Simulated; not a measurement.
Born–Oppenheimer molecular dynamics of BFH4SSi2 (9 atoms, charge 0, multiplicity 1). It goes on from the last frame of an earlier run, with new velocities.

Level of theory: RKS PBE/STO-3G.

```json
{
 "ensemble": "NVT, Nosé–Hoover chain",
 "time step": "0.5 fs",
 "steps asked": "400",
 "set temperature": "300 K",
 "thermostat": "time constant 3 fs, chain length 1",
 "seed": "20500"
}
```

Frames 2.5 fs apart, positions in Å.

Velocities at 75.0 fs (Å/ps):

```
F 3.21 1.85 -0.64
Si -4.88 -2.94 -2.41
Si -2.74 5.49 1.50
B 7.11 -9.05 -0.18
S 1.48 0.84 -0.94
H -13.27 -22.38 0.15
H 11.97 -14.98 32.60
H 17.80 23.64 10.44
H 11.89 -21.68 25.79
```

```xyz
9
Properties=species:S:1:pos:R:3 time_fs=75.0 energy_less_start_eV=-0.087 T=482
F 0.984 1.976 -1.309
Si 0.928 0.851 -0.102
Si 0.516 -1.280 -0.361
B -0.802 0.004 0.347
S -2.463 0.104 0.653
H 2.016 1.151 0.804
H 1.309 -2.139 0.586
H 0.168 -2.072 -1.542
H -2.666 1.489 0.852
9
Properties=species:S:1:pos:R:3 time_fs=77.5 energy_less_start_eV=-0.014 T=342
F 0.992 1.981 -1.311
Si 0.915 0.844 -0.108
Si 0.510 -1.268 -0.356
B -0.781 -0.018 0.348
S -2.460 0.107 0.650
H 1.991 1.098 0.824
H 1.314 -2.153 0.642
H 0.211 -2.019 -1.525
H -2.631 1.430 0.915
9
Properties=species:S:1:pos:R:3 time_fs=80.0 energy_less_start_eV=-0.077 T=285
F 0.999 1.987 -1.314
Si 0.904 0.840 -0.114
Si 0.507 -1.262 -0.349
B -0.760 -0.035 0.351
S -2.459 0.107 0.648
H 1.978 1.061 0.868
H 1.265 -2.112 0.632
H 0.238 -2.002 -1.549
H -2.594 1.416 0.972
9
Properties=species:S:1:pos:R:3 time_fs=82.5 energy_less_start_eV=-0.045 T=170
F 1.004 1.992 -1.317
Si 0.896 0.838 -0.118
Si 0.507 -1.261 -0.344
B -0.747 -0.044 0.357
S -2.458 0.106 0.646
H 1.958 1.038 0.908
H 1.202 -2.054 0.594
H 0.251 -2.010 -1.592
H -2.558 1.446 1.022
9
Properties=species:S:1:pos:R:3 time_fs=85.0 energy_less_start_eV=0.010 T=140
F 1.010 1.997 -1.319
Si 0.891 0.840 -0.121
Si 0.506 -1.264 -0.343
B -0.744 -0.048 0.368
S -2.457 0.105 0.644
H 1.915 1.025 0.932
H 1.178 -2.037 0.600
H 0.263 -2.015 -1.610
H -2.515 1.461 1.057
9
Properties=species:S:1:pos:R:3 time_fs=87.5 energy_less_start_eV=-0.082 T=489
F 1.017 2.004 -1.323
Si 0.886 0.845 -0.123
Si 0.504 -1.272 -0.348
B -0.750 -0.048 0.387
S -2.454 0.105 0.643
H 1.842 1.025 0.951
H 1.210 -2.082 0.678
H 0.278 -2.011 -1.586
H -2.457 1.428 1.075
9
Properties=species:S:1:pos:R:3 time_fs=90.0 energy_less_start_eV=0.127 T=365
F 1.027 2.014 -1.327
Si 0.880 0.855 -0.127
Si 0.503 -1.288 -0.356
B -0.765 -0.044 0.413
S -2.450 0.106 0.641
H 1.767 1.047 0.987
H 1.247 -2.129 0.752
H 0.291 -2.018 -1.550
H -2.394 1.375 1.083
9
Properties=species:S:1:pos:R:3 time_fs=92.5 energy_less_start_eV=0.079 T=349
F 1.036 2.023 -1.330
Si 0.874 0.864 -0.129
Si 0.505 -1.305 -0.359
B -0.776 -0.040 0.434
S -2.448 0.106 0.640
H 1.730 1.090 1.039
H 1.237 -2.117 0.731
H 0.288 -2.063 -1.557
H -2.358 1.381 1.098
9
Properties=species:S:1:pos:R:3 time_fs=95.0 energy_less_start_eV=0.038 T=264
F 1.044 2.031 -1.332
Si 0.869 0.872 -0.131
Si 0.508 -1.321 -0.359
B -0.778 -0.040 0.445
S -2.448 0.106 0.640
H 1.716 1.142 1.073
H 1.199 -2.068 0.643
H 0.275 -2.125 -1.586
H -2.360 1.427 1.113
9
Properties=species:S:1:pos:R:3 time_fs=97.5 energy_less_start_eV=0.086 T=170
F 1.051 2.037 -1.332
Si 0.865 0.878 -0.130
Si 0.509 -1.333 -0.359
B -0.770 -0.042 0.447
S -2.450 0.107 0.642
H 1.709 1.188 1.063
H 1.199 -2.054 0.590
H 0.262 -2.164 -1.584
H -2.399 1.444 1.105
9
Properties=species:S:1:pos:R:3 time_fs=100.0 energy_less_start_eV=-0.106 T=441
F 1.057 2.042 -1.331
Si 0.861 0.884 -0.128
Si 0.507 -1.343 -0.363
B -0.755 -0.048 0.441
S -2.453 0.111 0.645
H 1.706 1.233 1.013
H 1.270 -2.108 0.611
H 0.250 -2.176 -1.539
H -2.472 1.424 1.069
9
Properties=species:S:1:pos:R:3 time_fs=102.5 energy_less_start_eV=-0.006 T=264
F 1.062 2.047 -1.329
Si 0.858 0.889 -0.125
Si 0.506 -1.352 -0.366
B -0.738 -0.055 0.429
S -2.458 0.114 0.649
H 1.727 1.276 0.959
H 1.353 -2.169 0.636
H 0.230 -2.183 -1.490
H -2.557 1.411 1.021
```

Of the whole run (200 fs, mean temperature of the second half 300 K): The conserved energy stayed within 0.23 meV per atom of its start (net change 0.11 meV per atom), so the integration is sound. A run of 0.2 ps of so small a system gives no equilibrium averages. Limits of this set-up: minimal basis.

Run time: 12 min on 1 thread of Arm Neoverse V2, on a shared host, peak memory 0.093 GiB.
